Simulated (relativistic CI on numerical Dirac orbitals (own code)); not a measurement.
## Line list: Electric-dipole lines, Fr49+

Computed by Dirac-Coulomb-Breit CI, separate exchange-only KLI orbitals for each configuration, model QED (radiative potential, 1s self-energy scaled to tabulated hydrogen-like ionisation energies), unscaled Slater integrals (own radial code, finite nucleus).

CI space (outside the closed core [Ar] 3d10): 4s²4p⁶4d², 4s²4p⁶4d4f, 4s²4p⁵4d³, 4s²4p⁵4d²4f, 4s4p⁶4d³, 4s4p⁶4d²4f, 4s²4p⁶4d5s, 4s²4p⁶4f5s, 4s²4p⁶4d5p, 4s²4p⁶4d5d, 4p⁶4d³4f, 4s²4p⁵4d²5s, 4s²4p⁶4d5f, 4s4p⁶4d4f5s, 4s²4p⁶4d5g, 4s²4p⁶5s5p, 4s²4p⁵4d²5d, 4s4p⁶4d²5s, 4s²4p⁶4d6s, 4s²4p⁶4d6d, 4s²4p⁶4f², 4s²4p⁵4f³, 4s4p⁶4f³, 4p⁶4d⁴, 4p⁵4d⁵, 4p⁵4d⁴4f, 4s²4p⁶4f5p, 4s²4p⁵4f²5p, 4s4p⁶4f²5p, 4s²4p⁶5s², 4s²4p⁵4f5s², 4s4p⁶4f5s², 4s²4p⁶5p², 4s²4p⁵4f5p², 4s4p⁶4f5p², 4p⁶4d³5s, 4p⁵4d⁴5s, 4p⁵4d³4f5s, 4s4p⁶4d5s², 4s4p⁵4d4f5s², 4p⁶4d4f5s². Double excitations out of closed p, d and f shells are left out; levels of such configurations are missing from the list, as are those of other unlisted configurations, and high levels can miss mixing partners. These lack a partner that the ground configuration has and come out too high: 4s²4p⁵4d²5s, 4s²4p⁵4d²5d, 4s4p⁶4d²5s.

```csv
λ vac (Å),Lower,Upper,A (s⁻¹),log gf,S velocity/length
26.622,4s²4p⁶4d² ³F2 [1],4s²4p⁵4d³ ³D°1 [103],7.18e+12,0.36,0.84
26.710,4s²4p⁶4d² ³F3 [3],4s²4p⁵4d³ ¹G°4 [126],1.86e+12,0.25,0.84
26.780,4s²4p⁶4d² ³F3 [3],4s²4p⁵4d³ ³D°2 [125],2.70e+12,0.16,0.82
26.925,4s²4p⁶4d² ³P2 [4],4s²4p⁵4d³ ³S°1 [128],6.76e+12,0.34,0.81
26.984,4s²4p⁶4d² ³P2 [4],4s²4p⁵4d³ ¹F°3 [127],1.84e+12,0.15,0.78
27.101,4s²4p⁶4d² ¹G4 [6],4s²4p⁵4d³ ¹F°3 [127],5.06e+12,0.59,0.88
27.121,4s²4p⁶4d² ¹G4 [6],4s²4p⁵4d³ ¹G°4 [126],7.49e+12,0.87,0.80
27.121,4s²4p⁶4d² ³F3 [3],4s²4p⁵4d³ ³D°3 [121],2.28e+12,0.24,0.85
27.188,4s²4p⁶4d² ³P1 [5],4s²4p⁵4d³ ³D°2 [125],4.24e+12,0.37,0.81
27.294,4s²4p⁶4d² ³P0 [2],4s²4p⁵4d³ ³D°1 [103],3.29e+12,0.04,0.77
27.318,4s²4p⁶4d² ¹D2 [8],4s²4p⁵4d³ ³D°3 [206],4.15e+12,0.51,0.84
27.325,4s²4p⁶4d² ¹D2 [8],4s²4p⁵4d³ ³P°2 [205],5.60e+12,0.50,0.86
27.351,4s²4p⁶4d² ³F4 [7],4s²4p⁵4d³ ³D°3 [190],4.45e+12,0.54,0.85
27.355,4s²4p⁶4d² ³F3 [3],4s²4p⁵4d³ ³D°2 [117],3.98e+12,0.35,0.88
27.414,4s²4p⁶4d² ³F4 [7],4s²4p⁵4d³ ³G°5 [187],5.82e+12,0.86,0.83
27.424,4s²4p⁶4d² ³P2 [4],4s²4p⁵4d³ ³D°3 [121],1.94e+12,0.19,0.85
27.464,4s²4p⁶4d² ³F4 [7],4s²4p⁵4d³ ³F°4 [185],6.14e+12,0.80,0.81
27.494,4s²4p⁶4d² ¹S0 [9],4s²4p⁵4d³ ¹P°1 [238],4.86e+12,0.22,0.84
27.501,4s²4p⁶4d² ¹D2 [8],4s²4p⁵4d³ ³D°1 [196],6.42e+12,0.34,0.81
28.030,4s²4p⁶4d² ³F2 [1],4s²4p⁵4d³ ³F°2 [102],5.04e+12,0.47,0.85
28.568,4s²4p⁶4d² ³F3 [3],4s²4p⁵4d³ ³H°4 [108],1.55e+12,0.23,0.83
28.830,4s²4p⁶4d² ³F3 [3],4s²4p⁵4d³ ⁵G°3 [105],1.35e+12,0.07,0.82
28.944,4s²4p⁶4d² ¹G4 [6],4s²4p⁵4d³ ³I°5 [109],1.80e+12,0.40,0.83
37.797,4s²4p⁶4d² ³F2 [1],4s²4p⁶4d4f ¹F°3 [72],1.16e+12,0.24,0.87
38.255,4s²4p⁶4d² ³F2 [1],4s²4p⁶4d4f ³G°3 [69],2.64e+12,0.61,0.87
38.971,4s²4p⁶4d² ³F3 [3],4s²4p⁶4d4f ³F°3 [89],1.37e+12,0.34,0.83
39.041,4s²4p⁶4d² ³F3 [3],4s²4p⁶4d4f ³G°4 [88],1.95e+12,0.60,0.88
39.126,4s²4p⁶4d² ³P0 [2],4s²4p⁵4d³ ³D°1 [73],2.41e+12,0.22,0.85
39.349,4s²4p⁶4d² ³P2 [4],4s²4p⁶4d4f ³D°2 [91],1.88e+12,0.34,0.85
39.399,4s²4p⁵4d³ ³H°6 [23],4s²4p⁵4d²4f ³I7 [284],1.05e+12,0.56,0.86
39.599,4s²4p⁶4d² ³P2 [4],4s²4p⁶4d4f ³F°3 [89],1.50e+12,0.39,0.85
39.679,4s²4p⁶4d² ¹G4 [6],4s²4p⁶4d4f ¹H°5 [90],2.33e+12,0.78,0.91
39.925,4s²4p⁶4d² ¹G4 [6],4s²4p⁶4d4f ³G°4 [88],1.18e+12,0.41,0.79
40.330,4s²4p⁵4d³ ³I°7 [47],4s²4p⁵4d²4f ³K8 [388],2.26e+12,0.97,0.86
40.412,4s²4p⁵4d³ ³H°6 [23],4s²4p⁵4d²4f ³I7 [253],1.08e+12,0.60,0.91
40.560,4s²4p⁶4d² ³F2 [1],4s²4p⁶4d4f ³F°2 [52],1.69e+12,0.32,0.85
40.564,4s²4p⁵4d³ ³F°3 [13],4s²4p⁵4d²4f ³G4 [154],1.07e+12,0.37,0.95
42.972,4s²4p⁶4d² ¹G4 [6],4s²4p⁵4d³ ³D°3 [77],1.37e+12,0.42,0.84
43.042,4s²4p⁶4d² ³F4 [7],4s²4p⁵4d³ ³F°4 [97],2.07e+12,0.71,0.77
43.189,4s²4p⁶4d² ¹D2 [8],4s²4p⁵4d³ ³D°3 [99],1.36e+12,0.42,0.78
43.306,4s²4p⁶4d² ³F4 [7],4s²4p⁵4d³ ³D°3 [96],1.11e+12,0.34,0.85
43.546,4s²4p⁶4d² ¹D2 [8],4s²4p⁶4d4f ³P°2 [98],1.55e+12,0.34,0.86
43.613,4s²4p⁶4d² ³F4 [7],4s²4p⁶4d4f ¹H°5 [95],1.31e+12,0.62,0.94
43.622,4s²4p⁶4d² ³F3 [3],4s²4p⁵4d³ ³D°2 [71],9.51e+11,0.13,0.77
44.399,4s²4p⁶4d² ¹G4 [6],4s²4p⁵4d³ ³F°4 [74],9.91e+11,0.42,0.70
```

Terms are leading LS components. Brackets give the number of a level in order of energy, since labels repeat. The list gives strong lines, with weight on those to low levels, among the lowest 400 of 8130 levels, so that lines to higher ones, which can be the strongest, are missing. Levels whose partners in the same complex of configurations lie outside the list can be far off, and so can their lines. Rates are taken at the computed energies, electric ones in the length gauge. A velocity-to-length ratio far from 1 marks an uncertain rate.

At this charge energies of transitions that change n are usually good to better than 1 %, and those within a shell (Δn = 0) to a few per cent.

LS names give the leading component of a level, which can be under half, so a name can repeat, a term be missing and a line seem to break the LS rules.

Timing: the run behind this took 16 s of wall time on one thread of Arm Neoverse V1. The host was shared with other jobs.
